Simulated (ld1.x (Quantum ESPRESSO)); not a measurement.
## Plane-wave convergence, TM potential for berkelium (Bk)

* Element: berkelium
* Generator: ld1.x (Quantum ESPRESSO) 7.5
* Type: norm-conserving Troullier–Martins (Kleinman–Bylander form)
* Functional: PBE
* Relativity: scalar-relativistic
* Frozen core: [Xe] 4f14 5d10 5f8
* Valence charge: 11
* Reference configuration: 6s2 6p6 6d1 7s2 7p0
* Partial waves: 6p (bound): rc 2.60 bohr; 6d (bound): rc 2.35 bohr; 6f channel at -0.1 Ry: rc 2.80 bohr; 6s (bound): rc 1.45 bohr
* Local potential: the s channel
* Core correction: a·sin(br)/r model core inside 1.15 bohr

Occupied shells without a wave of their own: 7s. They enter only through the test configuration that unscreens the potential, and ld1.x also counts them in the model core charge.

The pseudo-atom Hamiltonian at the reference potential is diagonalised in spherical Bessel functions j_l(qr) that vanish at 20 bohr, with q² up to the cutoff. All-electron valence levels (Ry): 6p -1.9506, 7p -0.0814, 6d -0.1403, 6s -4.2689, 7s -0.3386.

Problem. How do the lowest levels (Ry) of each channel move with the cutoff, and are there ghosts?

Solution.

| cutoff (Ry) | p #1 | p #2 | p #3 | d #1 | f #1 | s #1 | s #2 | s #3 | Σ f·Δε (mRy) |
| --- | --- | --- | --- | --- | --- | --- | --- | --- | --- |
| 8 | -1.9108 | -0.0788 | 0.0499 | -0.1270 | 0.0957 | -3.3795 | -0.2440 | 0.0090 | 2232.6 |
| 15 | -1.9487 | -0.0836 | 0.0482 | -0.1398 | 0.0957 | -3.9307 | -0.2969 | 0.0013 | 784.1 |
| 25 | -1.9505 | -0.0839 | 0.0481 | -0.1402 | 0.0957 | -4.2052 | -0.3366 | -0.0041 | 144.5 |
| 40 | -1.9506 | -0.0841 | 0.0480 | -0.1403 | 0.0956 | -4.2255 | -0.3399 | -0.0045 | 96.7 |
| 55 | -1.9506 | -0.0841 | 0.0480 | -0.1403 | 0.0560 | -4.2589 | -0.3433 | -0.0050 | 23.2 |
| 80 | -1.9506 | -0.0842 | 0.0480 | -0.1403 | -0.8915 | -4.2667 | -0.3446 | -0.0051 | 5.0 |
| 110 | -1.9506 | -0.0842 | 0.0480 | -0.1403 | -0.9330 | -4.2684 | -0.3447 | -0.0051 | 1.3 |
| 160 | -1.9506 | -0.0842 | 0.0480 | -0.1403 | -0.9344 | -4.2689 | -0.3448 | -0.0052 | 0.1 |
| 400 | -1.9506 | -0.0842 | 0.0480 | -0.1403 | -0.9345 | -4.2690 | -0.3448 | -0.0052 | 0.0 |

Result: ghost state, extra bound levels that the all-electron valence spectrum of the same l lacks: f at -12.7 eV (a true bound ghost makes a file unfit for plane-wave use); 10 mRy is reached at 70 Ry and 1 mRy at 120 Ry.

Note: ghost state, extra bound levels that the all-electron valence spectrum of the same l lacks: f at -12.7 eV. A true bound ghost makes a file unfit for plane-wave use. ld1.x takes every shell without a wave as core, so the model core holds the 7s electrons as well and exchange and correlation see them twice. This cancels in the reference configuration, but the file is broken for other ones, and its errors say nothing about a proper core correction. Its largest configuration-test error is -1383 meV.

Timing: the calculation behind this took 3.3 s of wall time on one thread (processor not recorded).
